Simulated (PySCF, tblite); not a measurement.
Isomers of C4H10OP2, one GFN2-xTB conformer each. Single-point energies are computed at PBE0/pcSseg-1 (PySCF, gas phase, no added dispersion term), electronic only.

Task: Rank them by PBE0/pcSseg-1 energy, lowest first (kcal/mol).
A. `[CH2:1]=[CH:2][P@:3]([CH3:4])(=[O:5])[CH2:6][PH2:7]` with C1–C2–P3–C4 121°, C2–P3–C6–P7 71°, P3–C6–P7–H -47° and 45°
B. `[PH2:1][P:2]1[CH2:3][CH2:4][O:5][CH2:6][CH2:7]1` with H–P1–P2–C3 86° and 178°, P1–P2–C3–C4 156°, P2–C3–C4–O5 -66°, C3–C4–O5–C6 66°, C4–O5–C6–C7 -66°
C. `[O:1]=[P@@H:2]([PH2:3])[CH:4]1[CH2:5][CH2:6][CH2:7]1` with O1–P2–P3–H -57° and -150°, O1–P2–C4–C5 -76°, P2–C4–C5–C6 -105°, C4–C5–C6–C7 -10°, C5–C6–C7–C4 10°, P2–C4–C7–C6 102°
D. `[CH2:1]=[CH:2][CH2:3][P@:4]([CH3:5])(=[O:6])[PH2:7]` with C1–C2–C3–P4 95°, C2–C3–P4–C5 -173°, C3–P4–P7–H -176° and 91°
E. `[O:1]=[PH:2]1[CH2:3][CH2:4][PH:5][CH2:6][CH2:7]1` with O1–P2–C3–C4 64°, P2–C3–C4–P5 71°, C3–C4–P5–C6 -70°, C4–P5–C6–C7 70°

Result: E (0.0), D (13.2), A (13.5), B (17.6), C (26.8).

As drawn, the highest has a four-membered ring, which the lowest lacks. Neighbours under 2.5 kcal/mol apart (C=CC[P@](C)(=O)P and C=C[P@](C)(=O)CP) can change places with a better method, another conformer or zero-point energy. GFN2-xTB itself gives, in the same order: 0.0, 19.8, 28.0, 28.7, 7.7. Both levels put the same isomer lowest; measured from each level's own lowest isomer, the values differ by up to 19.1 kcal/mol (O=[P@@H](P)C1CCC1: 7.7 against 26.8).

Task: Which frontier levels, dipoles and rotational constants go with these structures?

Result: 
```json
{"SMILES": "O=[PH]1CCPCC1", "HOMO (eV, PBE0/pcSseg-1)": "-7.16", "LUMO (eV)": "0.47", "dipole (D)": "2.59", "A, B, C (MHz)": "2926, 1536, 1230"}
{"SMILES": "C=CC[P@](C)(=O)P", "HOMO (eV, PBE0/pcSseg-1)": "-7.07", "LUMO (eV)": "-0.22", "dipole (D)": "2.90", "A, B, C (MHz)": "2189, 1492, 1167"}
{"SMILES": "C=C[P@](C)(=O)CP", "HOMO (eV, PBE0/pcSseg-1)": "-7.24", "LUMO (eV)": "-0.73", "dipole (D)": "3.63", "A, B, C (MHz)": "2258, 1334, 1078"}
{"SMILES": "PP1CCOCC1", "HOMO (eV, PBE0/pcSseg-1)": "-6.48", "LUMO (eV)": "0.11", "dipole (D)": "0.72", "A, B, C (MHz)": "3617, 1172, 1007"}
{"SMILES": "O=[P@@H](P)C1CCC1", "HOMO (eV, PBE0/pcSseg-1)": "-7.41", "LUMO (eV)": "-0.12", "dipole (D)": "4.09", "A, B, C (MHz)": "2497, 1523, 1177"}
```

Task: What happens when harmonic zero-point energies from GFN2-xTB frequencies are added?

Result: 
| SMILES | ZPE (kcal/mol) | electronic (kcal/mol) | with ZPE (kcal/mol) |
| --- | --- | --- | --- |
| O=[PH]1CCPCC1 | 83.3 | 0.0 | 0.0 |
| C=CC[P@](C)(=O)P | 80.1 | 13.2 | 10.0 |
| C=C[P@](C)(=O)CP | 79.7 | 13.5 | 9.9 |
| PP1CCOCC1 | 83.3 | 17.6 | 17.6 |
| O=[P@@H](P)C1CCC1 | 82.2 | 26.8 | 25.7 |

The zero-point energies span 3.6 kcal/mol. The lowest isomer stays, but the order above it changes.

Wall-clock times with 17 atoms in the input, where recorded: PBE0/pcSseg-1 NMR shielding in PySCF (5 runs), 22 to 81 s each. They ran on one thread of Arm Neoverse V1 or Arm Neoverse V2 (where recorded). Each time covers all that its run computed. Some hosts were shared, so the times are rough.
